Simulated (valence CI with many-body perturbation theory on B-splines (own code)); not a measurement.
# E1 line list for At III

Method: relativistic CI+MBPT: five valence electrons over a frozen Dirac-Fock core [Xe] 4f14 5d10, a basis of 9 s, 9 p, 8 d, 6 f, 3 g, 1 h functions for each j, with the one-electron correlation potential Σ1 (screened to all orders), the two-electron term Σ2, the three-electron term Σ3, Breit, model QED; selected single and double excitations, second order for the rest, scaled by the run's own slope (own B-spline code, finite nucleus).

No measured spectrum was set against this ion. As an estimate, levels hold to about 250 cm⁻¹ or 0.2 % of their energy and the worst to 1 %, as in measured heavy ions of charge 2 to 7. Core correlation moves these levels by up to 10000 cm⁻¹, and in measured spectra 5 to 20 % of such shifts remained as error; rates that hang on mixing are uncertain with them. Among the levels kept, up to 1000 cm⁻¹ of a level comes from second order outside the variational space, and about a tenth of that is noise between levels of different J, which matters for small intervals.

Lines 151 to 200 of 250 in falling wavelength, among levels below 159734 cm⁻¹, chosen from the strongest by gf and those to the six lowest levels. Wavelengths and rates use the calculated energies, so an error of 200 cm⁻¹ moves a line at 1170 Å by 0.23 % and its rate by three times that or more. Electric multipoles are in the length gauge, E1 and E2 with the static RPA response of the core. Weak lines are less certain than strong ones. Lines between different terms over intervals too small for the method are left out, as are lines whose strength nearly cancels. Where a level lies close to another of its J and parity, the split of strength between their lines is uncertain. The highest levels of a list are the least certain.

Levels are named by their leading jj configuration (3d3/2^4 stands for four electrons in 3d with j = 3/2), which in mixed levels can hold well under half, so a name can repeat and another be missing. Letters in brackets count levels of one name in rising energy.

```tsv
λ vac (Å)	Upper	Lower	A (s⁻¹)	S (a.u.)
1170	(6s^2 6p1/2 6p3/2 6d3/2) J=1/2 [a]	(6s^2 6p1/2 6p3/2^2) J=1/2	8.38e+07	1.33e-01
1154	(6s^2 6p1/2 6p3/2 6d5/2) J=3/2 [a]	(6s^2 6p1/2 6p3/2^2) J=1/2	1.04e+04	3.16e-05
1148	(6s 6p1/2^2 6p3/2^2) J=5/2	(6s^2 6p1/2 6p3/2^2) J=3/2	1.19e+07	5.34e-02
1142	(6s^2 6p1/2 6p3/2 7s) J=3/2 [c]	(6s^2 6p1/2 6p3/2^2) J=1/2	1.68e+08	4.95e-01
1119	(6s^2 6p1/2 6p3/2 7s) J=3/2 [a]	(6s^2 6p1/2 6p3/2^2) J=5/2	1.83e+08	5.07e-01
1102	(6s^2 6p1/2^2 7d3/2) J=3/2	(6s^2 6p3/2^3) J=3/2	1.99e+06	5.25e-03
1096	(6s^2 6p3/2^2 7s) J=5/2	(6s^2 6p3/2^3) J=3/2	1.30e+08	5.05e-01
1078	(6s^2 6p1/2^2 7d5/2) J=5/2	(6s^2 6p3/2^3) J=3/2	3.08e+06	1.14e-02
1077	(6s^2 6p1/2 6p3/2 6d3/2) J=5/2 [a]	(6s^2 6p1/2 6p3/2^2) J=5/2	4.53e+07	1.68e-01
1072	(6s^2 6p3/2^2 7s) J=3/2	(6s^2 6p3/2^3) J=3/2	7.78e+08	1.89e+00
1067	(6s^2 6p1/2^2 7s) J=1/2	(6s^2 6p1/2^2 6p3/2) J=3/2	1.91e+09	2.29e+00
1065	(6s^2 6p1/2 6p3/2 7s) J=3/2 [b]	(6s^2 6p1/2 6p3/2^2) J=5/2	1.17e+09	2.78e+00
1065	(6s^2 6p1/2 6p3/2 6d3/2) J=3/2 [a]	(6s^2 6p1/2 6p3/2^2) J=3/2	4.17e+06	9.94e-03
1060	(6s^2 6p1/2 6p3/2 7s) J=5/2	(6s^2 6p1/2 6p3/2^2) J=5/2	9.22e+08	3.26e+00
1059	(6s^2 6p1/2 6p3/2 6d5/2) J=7/2 [a]	(6s^2 6p1/2 6p3/2^2) J=5/2	8.94e+07	4.20e-01
1049	(6s^2 6p1/2 6p3/2 7s) J=3/2 [a]	(6s^2 6p1/2 6p3/2^2) J=3/2	8.49e+08	1.93e+00
1046	(6s^2 6p1/2 6p3/2 6d5/2) J=3/2 [a]	(6s^2 6p1/2 6p3/2^2) J=5/2	1.27e+06	2.87e-03
1045	(6s^2 6p3/2^2 6d3/2) J=1/2	(6s^2 6p3/2^3) J=3/2	4.26e+07	4.80e-02
1041	(6s^2 6p1/2 6p3/2 7s) J=1/2	(6s^2 6p1/2 6p3/2^2) J=3/2	1.68e+09	1.87e+00
1036	(6s^2 6p1/2 6p3/2 7s) J=3/2 [c]	(6s^2 6p1/2 6p3/2^2) J=5/2	2.15e+08	4.73e-01
1034	(6s^2 6p1/2^2 6d3/2) J=3/2	(6s^2 6p1/2^2 6p3/2) J=3/2	2.15e+08	4.70e-01
1030	(6s^2 6p1/2 6p3/2 6d3/2) J=7/2	(6s^2 6p1/2 6p3/2^2) J=5/2	6.19e+07	2.67e-01
1027	(6s 6p1/2^2 6p3/2^2) J=1/2	(6s^2 6p1/2 6p3/2^2) J=3/2	1.53e+08	1.64e-01
1027	(6s 6p1/2 6p3/2^3) J=3/2 [b]	(6s^2 6p3/2^3) J=3/2	1.60e+08	3.42e-01
1026	(6s^2 6p3/2^2 6d5/2) J=1/2	(6s^2 6p3/2^3) J=3/2	1.70e+09	1.81e+00
1017	(6s^2 6p1/2 6p3/2 6d5/2) J=5/2 [a]	(6s^2 6p1/2 6p3/2^2) J=5/2	3.65e+08	1.14e+00
1012	(6s^2 6p1/2 6p3/2 6d3/2) J=5/2 [a]	(6s^2 6p1/2 6p3/2^2) J=3/2	3.15e+06	9.66e-03
1005	(6s^2 6p1/2 6p3/2 6d5/2) J=1/2	(6s^2 6p1/2 6p3/2^2) J=1/2	1.38e+09	1.39e+00
1001	(6s^2 6p1/2 6p3/2 7s) J=3/2 [b]	(6s^2 6p1/2 6p3/2^2) J=3/2	6.21e+07	1.23e-01
998.2	(6s^2 6p1/2 6p3/2 6d5/2) J=3/2 [b]	(6s^2 6p1/2 6p3/2^2) J=1/2	1.63e+09	3.20e+00
998.0	(6s^2 6p1/2^2 6d5/2) J=5/2	(6s^2 6p1/2^2 6p3/2) J=3/2	1.19e+09	3.52e+00
997.5	(6s^2 6p1/2 6p3/2 7s) J=5/2	(6s^2 6p1/2 6p3/2^2) J=3/2	1.34e+08	3.93e-01
996.8	(6s^2 6p1/2 6p3/2 6d3/2) J=1/2 [a]	(6s^2 6p1/2 6p3/2^2) J=3/2	3.51e+07	3.43e-02
984.9	(6s^2 6p1/2 6p3/2 6d5/2) J=3/2 [a]	(6s^2 6p1/2 6p3/2^2) J=3/2	4.17e+08	7.87e-01
982.2	(6s^2 6p1/2 6p3/2 6d3/2) J=3/2 [b]	(6s^2 6p1/2 6p3/2^2) J=1/2	6.74e+08	1.26e+00
976.3	(6s^2 6p1/2 6p3/2 7s) J=3/2 [c]	(6s^2 6p1/2 6p3/2^2) J=3/2	3.97e+08	7.30e-01
960.5	(6s^2 6p1/2 6p3/2 6d3/2) J=1/2 [b]	(6s^2 6p1/2 6p3/2^2) J=1/2	8.21e+08	7.18e-01
958.9	(6s^2 6p1/2 6p3/2 6d5/2) J=5/2 [a]	(6s^2 6p1/2 6p3/2^2) J=3/2	4.42e+08	1.16e+00
955.6	(6s^2 6p1/2 6p3/2 6d3/2) J=5/2 [b]	(6s^2 6p1/2 6p3/2^2) J=5/2	4.07e+08	1.05e+00
926.0	(6s 6p1/2 6p3/2^3) J=3/2 [a]	(6s^2 6p1/2 6p3/2^2) J=1/2	9.63e+08	1.51e+00
922.9	(6s^2 6p1/2 6p3/2 6d5/2) J=7/2 [b]	(6s^2 6p1/2 6p3/2^2) J=5/2	4.43e+09	1.37e+01
916.5	(6s^2 6p1/2 6p3/2 6d5/2) J=3/2 [b]	(6s^2 6p1/2 6p3/2^2) J=5/2	6.47e+08	9.84e-01
915.4	(6s^2 6p1/2 6p3/2 6d5/2) J=5/2 [b]	(6s^2 6p1/2 6p3/2^2) J=5/2	3.87e+08	8.78e-01
909.5	(6s^2 6p1/2^2 8s) J=1/2	(6s^2 6p1/2 6p3/2^2) J=1/2	3.13e+07	2.32e-02
906.4	(6s 6p1/2^2 6p3/2^2) J=5/2	(6s^2 6p1/2^2 6p3/2) J=3/2	8.66e+08	1.91e+00
904.3	(6s^2 6p1/2 6p3/2 6d3/2) J=5/2 [b]	(6s^2 6p1/2 6p3/2^2) J=3/2	1.77e+08	3.88e-01
903.0	(6s^2 6p1/2 6p3/2 6d3/2) J=3/2 [b]	(6s^2 6p1/2 6p3/2^2) J=5/2	8.21e+07	1.19e-01
874.4	(6s^2 6p1/2 6p3/2 6d5/2) J=1/2	(6s^2 6p1/2 6p3/2^2) J=3/2	4.87e+08	3.22e-01
871.9	(6s^2 6p1/2^2 7d3/2) J=3/2	(6s^2 6p1/2 6p3/2^2) J=1/2	3.49e+07	4.56e-02
869.2	(6s^2 6p1/2 6p3/2 6d5/2) J=3/2 [b]	(6s^2 6p1/2 6p3/2^2) J=3/2	1.85e+08	2.40e-01
```

Run time: the calculation behind this took 15 min (wall time) on one thread of Intel Xeon at 2.3 GHz. The host was shared, so the time is rough.
